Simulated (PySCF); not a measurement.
Work out the structure from these simulated measurements.

Formula: CH7GeNOSi.

| Item | Value |
| --- | --- |
| XPS | Si2p3/2 107.5, C1s 293.7, N1s 404.8, O1s 537.2, Si1s 1847.4 eV [ΔSCF SCAN, pcX-2 on the ionised atom, pcseg-1 elsewhere, spin-free X2C, 2p3/2 from a spin–orbit splitting computed afterwards within the 2p shell] |
| Dipole | 2.86 D [CAM-B3LYP/def2-SVPD] |
| Polarisability | 80.0 au [CAM-B3LYP/def2-SVPD] |
| UV, strongest line | among the 10 lowest singlet transitions: S9 at 8.19 eV (151 nm, f = 0.098) [TDDFT CAM-B3LYP/def2-SVPD] |
| Triplet | lowest triplet excitation (Tamm–Dancoff): 5.08 eV [TDA CAM-B3LYP/def2-SVPD] |
| Rotational structure | rotational constants A, B, C: 3.057, 1.910, 1.211 GHz [PBE0-D3(BJ)/def2-SVP] |
| 13C NMR | chemical shifts (computed TMS as zero) by class: 175.5 (1 C) ppm [GIAO B3LYP/pcSseg-2] |
| NMR, other nuclei | isotropic shieldings of nuclei other than C and H, by class: 138 (1 N), -136 (1 O), 383 (1 Si), 1476 (1 Ge) ppm [GIAO B3LYP/pcSseg-2] |
| Valence photoelectron | vertical ionisation energy: 9.98 eV [ΔSCF CAM-B3LYP/def2-SVPD] |

Electronic properties: PySCF, gas phase, density fitting. Levels stand in brackets. Isolated species at its PBE0-D3(BJ)/def2-SVP geometry (one conformer only). The calculation (core ionisation apart) is non-relativistic and has no spin–orbit coupling, an omission that weighs most on germanium. NMR values are class means; diastereotopic atoms form classes of their own.

Q: Give a SMILES that accounts for the data.

A: Numbering: `[O:1]=[CH:2][N:3]([SiH3:4])[GeH3:5]`. The one carbon: amide carbonyl carbon [C2] (175.5 ppm). The other shieldings belong to: 138 ppm, amide nitrogen [N3]; -136 ppm, amide oxygen [O1]; 383 ppm, SiH3 silicon [Si4]; 1476 ppm, germanium bonded to N and 3 H [Ge5]. The core levels belong to: Si2p3/2 107.5 eV, SiH3 silicon [Si4]; C1s 293.7 eV, amide carbonyl carbon [C2]; N1s 404.8 eV, amide nitrogen [N3]; O1s 537.2 eV, amide oxygen [O1]; Si1s 1847.4 eV, SiH3 silicon [Si4]. No core level of Ge was computed. The first electron is taken from the HOMO, whose largest Löwdin shares are 0.42 on the amide nitrogen, 0.23 on the amide oxygen, 0.08 on the SiH3 silicon and 0.08 on the amide carbonyl carbon. The optimised geometry has point group Cs and is an asymmetric top. Structure: `O=C[N]([SiH3])[GeH3]`. Computed isomers that give other values at the same levels: `O=[CH][GeH2][NH][SiH3]` (vertical ionisation energy: 9.38 eV); `O=CN[SiH2][GeH3]` (rotational constant A: 3.853 GHz; this holds for the one conformer computed). The assignments are read from this structure; whether some other isomer fits the data as well wasn't checked.

Shape of the structure used: `[O:1]=[CH:2][N:3]([SiH3:4])[GeH3:5]`: O1–C2–N3–Si4 180°.

Time and hardware: 6 timed runs behind this (inputs of 12 atoms) took 33 s to 4.6 min of wall time each (median 76 s), on one thread of Arm Neoverse N1 or Arm Neoverse V2. Among them: B3LYP/pcSseg-2 NMR shielding, 51 s; PBE0-D3(BJ)/def2-SVP geometry optimisation (2 runs), 61 s to 1.8 min each; TDDFT CAM-B3LYP/def2-SVPD (2 runs), 92 s to 4.6 min each. Each time covers all that its run computed. The hosts were shared with other jobs.
